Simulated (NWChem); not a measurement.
```tsv
	SMILES	formula	geometry optimised at
A	[SeH][Cd][I]	CdHSeI	PBE0/def2-SVP
B	[Se]([SeH])I	HSe2I	PBE0/def2-SVP
C	[SeH][Zn][I]	ZnHSeI	PBE0/def2-SVP
D	[Cl][Mg][Cl]	MgCl2	PBE0/def2-SVP
```

Question: Rank by static isotropic polarisability, lowest first, as NWChem gives it at B3LYP/def2-SVPD; def2 core potentials past Kr. Flexible species stand in one conformer each, which need not be the lowest.

Answer: D (49.9 bohr³), C (95.1 bohr³), B (100.3 bohr³), A (105.1 bohr³)
